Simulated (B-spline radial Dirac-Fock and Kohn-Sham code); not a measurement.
# Form factor and incoherent scattering function of Md⁹⁰⁺

System: mendelevium as Md⁹⁰⁺, [Ne] 3s1.

Input of the calculation (task.json; shells as n, l, electrons):

```json
{"items": [{
  "Z": 101,
  "q": 90,
  "cfg": [[1, 0, 2], [2, 0, 2], [2, 1, 6], [3, 0, 1]],
  "A": 258,
  "rrms": 5.8921,
  "do": ["scatter"],
  "s": [0.0, 0.05, 0.1, 0.15, 0.2, 0.25, 0.3, 0.35, 0.4, 0.45, 0.5, 0.6, 0.7, 0.8, 0.9, 1.0, 1.1, 1.2, 1.4, 1.6, 1.8, 2.0, 2.5, 3.0, 3.5, 4.0, 5.0, 6.0],
  "pz": [0, 0.1, 0.2, 0.3, 0.4, 0.5, 0.6, 0.8, 1.0, 1.2, 1.4, 1.6, 1.8, 2.0, 2.5, 3.0, 4.0, 5.0, 7.0, 10.0, 15.0, 20.0, 30.0, 40.0, 60.0, 100.0],
  "hv_scatter": [1000, 5000, 8047.8, 17479.3, 20000, 30000, 100000, 200000]
}]}
```

Launch: `python xray_run.py task.json out`

Model: Dirac-Fock densities. Program: a radial finite-basis atomic code. f₀ is the Fourier transform of the spherical electron density, S the Waller-Hartree incoherent function, and s = sin θ/λ.

```csv
s (Å⁻¹),f₀,S
0,11.000,0.000
0.05,10.999,0.001
0.1,10.997,0.004
0.15,10.994,0.009
0.2,10.989,0.017
0.25,10.983,0.026
0.3,10.975,0.038
0.35,10.966,0.051
0.4,10.956,0.067
0.45,10.944,0.084
0.5,10.931,0.104
0.6,10.901,0.148
0.7,10.865,0.200
0.8,10.825,0.258
0.9,10.779,0.323
1,10.729,0.394
1.1,10.674,0.470
1.2,10.615,0.552
1.4,10.483,0.727
1.6,10.336,0.916
1.8,10.176,1.114
2,10.003,1.319
2.5,9.529,1.842
3,9.017,2.359
3.5,8.489,2.862
4,7.962,3.350
5,6.951,4.291
6,6.027,5.173
```

f₀ starts at the number of electrons, 11. The sum of ⟨r²⟩ over the electrons is 0.03783 bohr².
